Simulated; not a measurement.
Kinetic energies: the exact non-interacting value of the Kohn-Sham orbitals and orbital-free approximations, in hartree. Species: Mt4+ [Rn] 5f14 6d5; Zn+ [Ar] 3d10 4s1; Ar [Ar]. All-electron calculation, non-relativistic Kohn-Sham, exchange-only PBE, spin-polarised, spherical densities, point nucleus. Program: a radial shooting solver on a logarithmic mesh with Libxc functionals. Every spin shell is full or empty, so the densities are truly spherical. Functionals are evaluated on that one density, not self-consistently.

| functional | Mt4+ | Zn+ | Ar |
|---|---|---|---|
| exact | 38379.2 | 1777.46 | 526.643 |
| Thomas-Fermi | 36780 | 1664.4 | 489.48 |
| von Weizsacker | 12240 | 877.45 | 307.76 |
| TF + vW | 49021 | 2541.9 | 797.24 |
| TF + vW/9 | 38141 | 1761.9 | 523.68 |
| TF + vW/5 | 39229 | 1839.9 | 551.04 |
| LC94 | 38396 | 1775.5 | 527.47 |
| APBEK | 38401 | 1777.1 | 528.12 |
| revAPBEK | 38445 | 1781.3 | 529.86 |
| Perdew 92 | 38143 | 1762.1 | 523.75 |
| Thakkar | 38052 | 1767.6 | 526.12 |
| Pearson | 38094 | 1754.4 | 519.15 |
| LKT | 43822 | 2192.5 | 679.92 |
| PG1 | 42610 | 2106.1 | 650.18 |
| DePristo-Kress | 38304 | 1774.0 | 527.07 |
| Ernzerhof | 38209 | 1768.8 | 526.64 |

Cost: 3 timed runs behind this took 0.32 to 0.79 s of wall time each, on one thread (processor not recorded).
